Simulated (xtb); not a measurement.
Here is a job for xtb.
```
$ xtb mol.xyz --gfn 2 --uhf 1 --vomega --json

# file mol.xyz
6

C      0.01137253     0.00043044     0.89107543
C      0.06264617    -0.66008582    -0.41729858
C      0.04247067     0.66144996    -0.41767946
H     -0.79304238    -0.01164344     1.60888743
H      0.07098274    -1.56700412    -0.97228411
H      0.02312338     1.56788010    -0.97318762
```

Question: What vertical ionisation energy (with the method's empirical shift) does GFN2-xTB (xtb) give?

Answer: 7.33 eV

Question: What vertical electron affinity (with the method's empirical shift) does GFN2-xTB give?

Answer: -1.58 eV
